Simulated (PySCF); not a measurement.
B(H)3(CO) cation (CH3BO), SMILES B.[O+]#[C-] (of its parts, which are bonded in the computed structure), charge +1, multiplicity 2. Atoms are numbered in the order given.

```xyz
6

B     -1.3267    -0.1102     0.0000
H     -1.7669    -0.2613    -1.1194
H     -2.1071     0.9001     0.0000
H     -1.7669    -0.2613     1.1194
O      1.3526     0.0225     0.0000
C      0.2423    -0.0011     0.0000
```
Charge +1, spin multiplicity 2.

Coordinates come from a ωB97X-D3(BJ)/def2-TZVP optimisation. A frequency run showed that this geometry is not a minimum. The multiplicity is an assumed one; other spin states were not compared. The isomer is the one that the SMILES or the coordinates give; other isomers of the formula were not compared.

Level of theory: TDA-B3LYP/def2-SVPD in PySCF.

Vertical excitations. Isolated molecule, no solvent.

```
state    energy (eV)  λ (nm)      f                                                  main pairs
-------  -----------  ------  -----  ----------------------------------------------------------
root 1          3.26     380  0.014                                            β HOMO→LUMO 97 %
root 2          5.25     236  0.034                        α HOMO→LUMO 57 %, β HOMO−1→LUMO 38 %
root 3          5.68     218  0.005                                          α HOMO→LUMO+1 97 %
root 4          5.88     211  0.048                        α HOMO→LUMO 34 %, β HOMO−1→LUMO 58 %
root 5          6.82     182  0.015                       α HOMO−4→LUMO 7 %, β HOMO−2→LUMO 79 %
root 6          6.87     180  0.001  α HOMO−1→LUMO 11 %, β HOMO−3→LUMO 69 %, β HOMO→LUMO+2 13 %
root 7          7.20     172  0.013                    α HOMO−1→LUMO+1 36 %, β HOMO→LUMO+1 54 %
root 8          7.26     171  0.000  α HOMO−1→LUMO 41 %, β HOMO→LUMO+2 32 %, β HOMO−3→LUMO 25 %
root 9          7.78     159  0.032                      α HOMO−1→LUMO 43 %, β HOMO→LUMO+2 51 %
root 10         8.20     151  0.013                      α HOMO−2→LUMO 11 %, β HOMO−4→LUMO 71 %
```
Unrestricted roots are not spin-pure.
